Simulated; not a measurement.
```xyz
8

Br    2.0007   -1.1360    0.1079
C     0.4645   -0.0895    0.6113
B     0.1016    0.9146   -0.4753
C    -0.7976   -0.2904   -0.2264
H     0.3855    0.0089    1.6852
H     0.4275    1.8538   -1.1145
H    -1.7129   -0.1502    0.3464
H    -0.8693   -1.1112   -0.9346
```

Charge 0, multiplicity 1.

(1) List the B3LYP/def2-TZVPP orbital energies in eV (the Gaussian-basis code of the program). (Best estimate.)

## Answers

(1) Computed: Occupied: -13139.20, -1700.83, -1532.56, -1532.46, -1532.46, -278.07, -276.96, -236.61, -184.40, -177.55, -177.25, -177.23, -71.82, -71.74, -71.73, -71.48, -71.48, -23.00, -20.61, -16.22, -14.12, -12.64, -12.18, -10.31, -9.41, -8.53, -7.60, -7.04. Lowest empty: -2.15, 0.10, 0.97, 1.40, 1.97, 2.28, 3.03, 3.44.

B3LYP here is the variant with VWN-RPA as its local correlation; programs differ in this.
